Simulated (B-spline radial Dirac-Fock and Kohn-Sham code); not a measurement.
Level of theory: relaxed Dirac-Fock hole states (ΔSCF) with Breit and QED corrections and a finite nucleus; a B-spline atomic structure program. Free neutral atoms up to Cf, the lines Kα1, Kβ1, Lα1, Lβ1, Lβ2, Lγ1, Lℓ and Mα1 where both subshells are closed (so no Lα of most 3d metals and no Mα of most lanthanides); Na, Y were not searched.

**Question.** Cf Mα1 is computed at 3726.9 eV. Which of the searched lines of other elements lie within 62 eV and could overlap it in an energy-dispersive spectrum?

**Answer.** Cd Lγ1 at 3719.0 eV (-8); In Lβ2 at 3715.7 eV (-11); Ca Kα1 at 3690.6 eV (-36); Te Lα1 at 3770.1 eV (+43).
